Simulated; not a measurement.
Reactions of C3H8MgO (`C[CH2][Mg][O]C`).

Calculated with an electronic-structure code (gas phase, PBE0-D4/def2-TZVP geometries, no zero-point term in ΔE). CBS: MP2 limit from def2 TZ/QZ plus the TZ coupled-cluster correction, frozen cores. This one scheme is used for every species, atoms too. No spin–orbit coupling; open shells (•) take unrestricted orbitals. Spin–orbit coupling would lower the free atoms: a little for C, O. For Ge, Mg outer-core shells are correlated without core-valence functions, so the limit isn't a true one: a few kJ/mol of doubt a bond, and 10 to 20 or more in all where bonds break to atoms. Scalar relativity is left out up to krypton. Each species was taken in one conformer, which may not be the lowest.

Order these by ΔE at CCSD(T)/CBS, lowest first. (Best estimate.)
A. `C[CH2][Mg][O]C` + H–F → `C[O][Mg][F]` + ethane
B. `C[CH2][Mg][O]C` → `C[O][Mg][CH3]` + `[CH2]` (triplet)
C. `C[CH2][Mg][O]C` + H₂ → `C[O][Mg][CH3]` + CH₄
D. `C[CH2][Mg][O]C` → 3 C• + 8 H• + Mg (atom) + O•
E. `C[CH2][Mg][O]C` + `[Cl][AlH][Cl]` → `C[CH2][Al]([Cl])[Cl]` + `C[O][MgH]`
F. `C[CH2][Mg][O]C` + H₂O → `C[CH2][Mg][OH]` + CH₃OH
G. `C[CH2][Mg][O]C` + `C[O][GeH]([OH])[Cl]` → `C[CH2][Mg][Cl]` + `C[O][GeH]([OH])[O]C`
H. `C[CH2][Mg][O]C` → `[CH2]` (triplet) + `C[CH2][Mg][OH]`

A (-2.11 eV), C (-0.95 eV), G (-0.50 eV), E (-0.25 eV), F (+0.02 eV), H (+3.90 eV), B (+4.26 eV), D (+48.94 eV).

Largest T1 diagnostic: 0.012, for `C[O][GeH]([OH])[O]C`.

Wall times of runs on species here (2 to 14 atoms): PBE0-D4/def2-TZVP relaxation (17 runs), 0.15 to 48 s each on 2 to 4 threads, plus one NVIDIA H100 GPU for one of the runs; PBE0-D4/def2-TZVP vibrational analysis (16 runs), 0.15 s to 3.2 min each on 2 to 4 threads. They ran on various AMD EPYC, Arm Neoverse and Intel Xeon processors (where recorded). Some hosts and some GPUs were shared, and the program was a development build.
